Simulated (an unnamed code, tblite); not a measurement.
Cost and result up the ladder for BeMe(CN) (C₂H₃BeN) (7 atoms). Charge 0, multiplicity 1. Geometry: r2SCAN-D4/def2-TZVP.

```
atom   x (Å)   y (Å)   z (Å)
 Be1  -0.021   0.072  -0.479
  C2   0.052  -0.185   1.162
  H3  -0.197  -1.217   1.433
  H4  -0.643   0.461   1.710
  H5   1.051   0.014   1.566
  C6  -0.094   0.339  -2.125
  N7  -0.146   0.517  -3.268
```

The unnamed code on 4 threads of Arm Neoverse V1 on a shared host; xTB runs through tblite. Times are rough, summed over both states, and most runs start from the orbitals of an earlier one. CCSD(T)/def2-TZVPP serves as the yardstick here, not as an exact answer. The other state is a doublet.

The xTB rows come from tblite. Correlated methods freeze 3 core orbitals.

Correlated methods converge slowly with the basis.

Raw xTB energies of ions are shifted by several eV.

| level | functions | wall time | vertical IE (eV) | difference from CCSD(T)/def2-TZVPP (eV) |
| --- | --- | --- | --- | --- |
| GFN1-xTB | 22 | – | 15.29 | 3.32 |
| GFN2-xTB | 19 | – | 14.18 | 2.21 |
| PBE-D4/def2-TZVP | 130 | 2.2 s | 11.27 | -0.70 |
| PBE0-D4/def2-TZVP | 130 | 3.4 s | 11.76 | -0.21 |
| r2SCAN-D4/def2-TZVP | 130 | 7.7 s | 11.43 | -0.54 |
| CCSD(T)/def2-TZVPP | 154 | 57 s | 11.97 | 0.00 |
